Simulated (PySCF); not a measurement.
GeBH5O6

GeBH5O6 is a molecule drawn as a unit of a network glass or zeolite (built as: B3 Ge, OH ends, O bridges), neutral, singlet. The structure, one conformer, was relaxed in the gas phase by PBE0-D3(BJ)/def2-SVP. No frequency run checks that it is a minimum.

SMILES: OB(O)[O][Ge]([OH])([OH])[OH]

Coordinates in Å:
```
O1     -1.366   -0.896    1.858
Ge2    -1.203   -0.052    0.336
O3     -1.351   -1.131   -1.027
O4     -2.420    1.208    0.328
O5      0.404    0.721    0.265
B6      1.516    0.176   -0.295
O7      1.424   -1.013   -0.984
O8      2.731    0.782   -0.201
H9     -1.714   -0.326    2.553
H10    -0.457   -1.416   -1.284
H11    -2.505    1.641   -0.529
H12     2.275   -1.305   -1.325
H13     2.676    1.594    0.313
```

Shieldings: GIAO PBE0/pcSseg-1. Shifts are against computed references at the same level: H TMS (σ 31.27 ppm). Core levels by delta-SCF with SCAN, pcX-2 on the ionised atom and pcseg-1 elsewhere, spin-free X2C; from the vacuum level, for chosen atoms.

Question: Give the shieldings and core levels atom by atom.

Answer: 
| atoms | bonded to | σ (ppm) | δ (ppm) | core level (eV) |
| --- | --- | --- | --- | --- |
| O1 | 1 Ge + 1 H | 289.9 | - | 1s 538.61 |
| Ge2 | 4 O | 1347.4 | - | - |
| O3 | 1 Ge + 1 H | 276.0 | - | - |
| O4 | 1 Ge + 1 H | 290.7 | - | - |
| O5 | 1 B + 1 Ge | 214.1 | - | 1s 538.20 |
| B6 | 3 O | 82.3 | - | 1s 198.55 |
| O7 | 1 B + 1 H | 252.6 | - | 1s 539.64 |
| O8 | 1 B + 1 H | 245.8 | - | 1s 539.41 |
| H9 | 1 O | 29.65 | 1.61 | - |
| H10 | 1 O | 27.11 | 4.15 | - |
| H11 | 1 O | 29.81 | 1.46 | - |
| H12 | 1 O | 28.08 | 3.18 | - |
| H13 | 1 O | 28.09 | 3.18 | - |

Values are those of this one static structure; atoms that internal rotation interchanges would show their mean in an NMR spectrum.

Question: Which of O1, O5, O7, O8 holds its core electrons tightest, and by how much against the loosest?

Answer: O7 (bonded to 1 B + 1 H), by 1.44 eV over O5 (bonded to 1 B + 1 Ge).

Question: By CAM-B3LYP/def2-SVPD (TDDFT singlets, Tamm-Dancoff triplets, ionisation by delta-SCF), where does absorption start, and what does vertical ionisation take?

Answer: The lowest singlet lies at 7.48 eV (f 0.012), the strongest of the first 6 at 7.97 eV (f 0.135), the lowest triplet at 7.06 eV; vertical ionisation takes 11.64 eV.

Shieldings and excitations lack spin-orbit coupling, which matters at and next to atoms heavier than Zn.

Timing: 3 timed runs behind this (inputs of 13 atoms) took 21 s to 5.5 min of wall time each, on one thread of Arm Neoverse V2. For example: PBE0/pcSseg-1 NMR shielding, 21 s; TDDFT CAM-B3LYP/def2-SVPD, 5.5 min. The times give a sense of scale, and aren't a controlled comparison. The hosts were shared, so the times are rough.
